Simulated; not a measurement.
Results of a calculation; reference values are marked as such.
Question: Species: No+. Configuration: [Rn] 5f14 6d0.5 7s0.5 (fractional occupations, a model configuration). Level of theory: scalar-relativistic Kohn-Sham, PBE, spin-polarised, spherical densities, finite nucleus; open shells are filled with parallel spins first (spin-orbit coupling, left out, can overturn this in heavy ions); Fermi nuclear charge, rms radius 5.9 fm (estimated from 0.836 A^(1/3) + 0.57 fm) (a radial shooting solver on a logarithmic mesh with Libxc functionals). Some entries of the table are withheld. Estimate them.

| orbital | occ. | eigenvalue (hartree) | <r> (bohr) |
|---|---|---|---|
| 1s up | 1 | -5510.364 | 0.01161 |
| 1s down | 1 | -5510.364 | 0.01161 |
| 2s up | 1 | -1073.784 | 0.04870 |
| 2s down | 1 | -1073.783 | 0.04870 |
| 2p up | 3 | -854.8884 | 0.04691 |
| 2p down | 3 | -854.8882 | 0.04691 |
| 3s down | 1 | -279.7976 | 0.1261 |
| 3s up | 1 | -279.7975 | 0.1261 |
| 3p down | 3 | -220.4132 | 0.1329 |
| 3p up | 3 | -220.4131 | 0.1329 |
| 3d down | 5 | -176.9152 | 0.1216 |
| 3d up | 5 | -176.9152 | 0.1216 |
| 4s up | 1 | -75.43458 | 0.2703 |
| 4s down | 1 | -75.43449 | 0.2703 |
| 4p up | 3 | -56.12408 | 0.2959 |
| 4p down | 3 | -56.12396 | 0.2959 |
| 4d up | 5 | -39.54419 | 0.3056 |
| 4d down | 5 | -39.54405 | 0.3056 |
| 4f up | 7 | -22.99397 | 0.2945 |
| 4f down | 7 | -22.99391 | 0.2945 |
| 5s down | 1 | -17.58440 | 0.5456 |
| 5s up | 1 | -17.58435 | 0.5456 |
| 5p down | 3 | -11.35645 | 0.6212 |
| 5p up | 3 | -11.35625 | 0.6212 |
| 5d down | 5 | -5.62880 | 0.7160 |
| 5d up | 5 | -5.62862 | 0.7160 |
| 6s up | 1 | -2.58302 | 1.207 |
| 6s down | 1 | -2.58019 | 1.206 |
| 6p up | 3 | -1.18963 | 1.566 |
| 6p down | 3 | -1.18084 | 1.559 |
| 5f up | 7 | (1) | (2) |
| 5f down | 7 | (3) | (4) |
| 7s up | 0.5 | (5) | 3.425 |
| 7s down | 0 | (6) | 3.379 |
| 6d up | 0.5 | -0.22224 | 3.117 |
| 6d down | 0 | -0.19648 | 3.014 |

Answer: 
(1) 5f up eigenvalue (hartree): -0.45732
(2) 5f up <r> (bohr): 1.058
(3) 5f down eigenvalue (hartree): -0.45485
(4) 5f down <r> (bohr): 1.052
(5) 7s up eigenvalue (hartree): -0.36356
(6) 7s down eigenvalue (hartree): -0.33467

Cost: the calculation behind this needed 0.51 s (wall time) on one thread of Arm Neoverse N1. The host was shared with other jobs.
